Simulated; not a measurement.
Cost and result up the ladder for trans-PdMe(PMe3)2F (C₇H₂₁FP₂Pd) (32 atoms). Charge 0, multiplicity 1. Geometry: PBE-D4/def2-SVP.

Cartesian coordinates in Å:
```
Pd -0.1034 -0.1537 -0.1265
C -0.6369 -1.7923 -1.2200
H -0.8978 -1.5219 -2.2655
H -1.5058 -2.3288 -0.7849
H 0.2227 -2.4995 -1.2525
P 0.9793 0.9569 -1.8107
C 1.1532 0.3319 -3.5337
C 0.2477 2.6345 -1.9706
C 2.6900 1.3104 -1.2419
H 1.7438 1.0281 -4.1629
H 0.1478 0.2005 -3.9799
H 1.6505 -0.6579 -3.5145
H -0.7686 2.5640 -2.4044
H 0.1698 3.0023 -0.9277
H 0.8741 3.3127 -2.5849
H 2.5598 1.6940 -0.2099
H 3.2781 0.3729 -1.2067
H 3.2046 2.0550 -1.8823
F 0.4847 1.5097 0.9896
P -0.9716 -0.8318 1.8805
C 0.4057 -0.8949 3.0958
C -2.0372 0.5108 2.5403
C -1.9224 -2.3868 2.1420
H 0.0449 -0.9862 4.1406
H 0.9511 0.0588 2.9489
H 1.0833 -1.7373 2.8563
H -1.4446 1.4333 2.3759
H -2.9728 0.5736 1.9516
H -2.2755 0.3733 3.6144
H -2.8338 -2.3684 1.5125
H -1.3061 -3.2518 1.8269
H -2.2148 -2.5114 3.2042
```

The program on 6 threads of Intel Xeon on a shared host. Times are rough, and most runs start from the orbitals of an earlier one. PBE0-D4/def2-TZVP serves as the yardstick here, not as an exact answer. Differences are given only for rows in sets of like size (and for xTB, whose basis is part of the method), since another set adds its own error. Binding counts from free atoms at the same level (Pd singlet, C triplet, H doublet, P quartet, F doublet; other spins of the atoms weren't run), without zero-point energy or a counterpoise term.

In the def2 sets Pd takes a core potential; there is no spin–orbit coupling. Correlated methods freeze 18 core orbitals; core or outer-core shells of Pd are correlated, in sets that lack core-valence functions. The rows differ in basis, and correlated rows in double-zeta sets carry the largest basis error.

Correlated methods converge slowly with the basis, most of all in double-zeta sets.

```json
{"level": "PBE-D4/def2-SVP", "functions": "284", "binding energy per atom (eV)": "3.88", "difference from PBE0-D4/def2-TZVP (eV)": "–", "remarks": "–"}
{"level": "MP2/def2-SVP", "functions": "284", "binding energy per atom (eV)": "3.63", "difference from PBE0-D4/def2-TZVP (eV)": "–", "remarks": "test for broken spin undecided"}
{"level": "PBE0-D4/def2-TZVP (with forces)", "functions": "488", "binding energy per atom (eV)": "3.81", "difference from PBE0-D4/def2-TZVP (eV)": "0.00", "remarks": "–"}
{"level": "revPBE-D4/def2-TZVP", "functions": "488", "binding energy per atom (eV)": "3.80", "difference from PBE0-D4/def2-TZVP (eV)": "-0.01", "remarks": "–"}
{"level": "B97M-V/def2-TZVP", "functions": "488", "binding energy per atom (eV)": "3.81", "difference from PBE0-D4/def2-TZVP (eV)": "0.00", "remarks": "–"}
{"level": "PBE-D4/def2-TZVP", "functions": "488", "binding energy per atom (eV)": "3.87", "difference from PBE0-D4/def2-TZVP (eV)": "0.06", "remarks": "–"}
{"level": "r2SCAN-D4/def2-TZVP", "functions": "488", "binding energy per atom (eV)": "3.83", "difference from PBE0-D4/def2-TZVP (eV)": "0.02", "remarks": "–"}
{"level": "PBE0-D4/def2-SVP", "functions": "284", "binding energy per atom (eV)": "3.82", "difference from PBE0-D4/def2-TZVP (eV)": "–", "remarks": "–"}
```

(1) Estimate how long each takes.

Results:

(1) PBE-D4/def2-SVP 6 s; revPBE-D4/def2-TZVP 9 s; PBE-D4/def2-TZVP 10 s; PBE0-D4/def2-SVP 11 s; r2SCAN-D4/def2-TZVP 14 s; MP2/def2-SVP 14 s; B97M-V/def2-TZVP 29 s; PBE0-D4/def2-TZVP (with forces) 37 s. On shared hardware such times vary by a factor of up to 3.
